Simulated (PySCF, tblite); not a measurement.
## Complex of NaCl and oxirane

A gas-phase complex of NaCl and oxirane; neutral, singlet. The structure comes from a short search (6 tight-binding starts) and was relaxed by PBE0-D3(BJ)/def2-SVPD; another way of binding may lie lower. Frequencies by PBE0-D3(BJ)/def2-SVPD show no clear imaginary mode.

Parts: 1 = NaCl ([Na][Cl]), atoms 1–2; 2 = oxirane (C1CO1), atoms 3–9.

```
atom  part  x (Å)  y (Å)   z (Å)
 Na1     1  0.926  0.211   1.274
 Cl2     1  0.801  0.475  -1.136
  C3     2  3.381  2.076   0.775
  C4     2  3.940  0.742   0.597
  O5     2  3.006  1.004   1.652
  H6     2  2.593  2.387   0.081
  H7     2  3.976  2.855   1.258
  H8     2  3.540  0.132  -0.219
  H9     2  4.953  0.527   0.946
```

```
 contact  kind (by geometry)  distance (Å)  angle (°)
Na1···O5         ion contact         2.259          -
```

Interaction energies are complex less parts, with the parts frozen as they stand in it; counterpoise-corrected, in kcal/mol (PySCF).

Question: How strongly do the parts interact, level by level?

Answer: 
| level | interaction | superposition error removed |
| --- | --- | --- |
| wB97M-D3(BJ)/def2-TZVPD | -17.82 | -0.34 |
| PBE0-D3(BJ)/def2-TZVPD | -18.03 | -0.38 |

Question: What holds them together? Decompose the wB97M-D3(BJ)/def2-TZVPD energy: frozen parts, their antisymmetrised product, then relaxation.

Answer: electrostatic -24.9, Pauli repulsion +15.7, orbital relaxation -6.9, dispersion correction -2.0 kcal/mol, which sum to the value before the counterpoise correction; the Pauli term holds the exchange-correlation of the frozen density too. Of the attraction, 74 % is electrostatic, 21 % is orbital relaxation, 6 % is dispersion correction.

The parts were also relaxed and run alone, at the levels used for the complex: shieldings by PBE0/pcSseg-2; core levels by delta-SCF with SCAN, pcX-2 on the ionised atom and pcseg-1 elsewhere, spin-free X2C (2p3/2 is the spin-free 2p value less a third of a first-order spin-orbit splitting).

Question: What does binding change?

Answer: 
| property | alone | in the complex | change |
| --- | --- | --- | --- |
| shielding of Na1 (ppm) | 570.7 | 559.1 | -11.6 |
| shielding of O5 (ppm) | 347.0 | 356.8 | +9.8 |
| Na1 1s core level (eV) | 1080.32 | 1079.06 | -1.25 |
| Cl2 2p3/2 core level (eV) | 202.59 | 202.44 | -0.15 |
| O5 1s core level (eV) | 538.75 | 539.52 | +0.77 |

Question: What are the binding energy from relaxed parts (wB97M-D3(BJ)/def2-TZVPD), and ΔH and ΔG of association at 298.15 K and 1 atm?

Answer: -17.42 kcal/mol, -16.39 with zero-point energy; ΔH -16.3 and ΔG -7.5 kcal/mol, from harmonic vibrations by PBE0-D3(BJ)/def2-SVPD with low modes damped.

The 5 runs behind this took 7.6 min in all, one thread each of Intel Xeon 6975P-C on a shared host, launched as `OMP_NUM_THREADS=1 python cluster_run.py task.json out`.
